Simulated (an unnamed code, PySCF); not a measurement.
C3H5N2, SMILES c1[nH+][nH]cc1, charge +1.

The structure is a stationary point at TPSSh-D3(BJ)/def2-SVP. The isomer is the one that the SMILES or the coordinates give; other isomers of the formula were not compared.

Vertical ionisation energy (IE) and electron affinity (EA) in eV. Rows of orbital energies are one-electron estimates. Where ΔSCF, EOM or ADC give a negative EA the extra electron is unbound and the value depends on the basis.

```tsv
level	IE	EA
−ε(HOMO), −ε(LUMO), HF/def2-TZVP (PySCF)	15.63	2.42
−ε(HOMO), −ε(LUMO), PBE/def2-TZVP (PySCF)	12.33	7.22
ΔSCF, CAM-B3LYP/def2-SVPD (unnamed code), final states of multiplicity 2 and 2	15.82	4.24
ΔSCF, PBE/def2-SVPD (unnamed code), final states of multiplicity 2 and 2	15.85	4.06
```

Task: What vertical singlet–triplet gap does ΔSCF give with CAM-B3LYP/def2-SVPD (unnamed code) and with PBE/def2-SVPD (unnamed code)? (An estimate is asked for; the answer gives what the named calculation found.)

Result: 4.64 and 4.75 eV (triplet above singlet where positive).
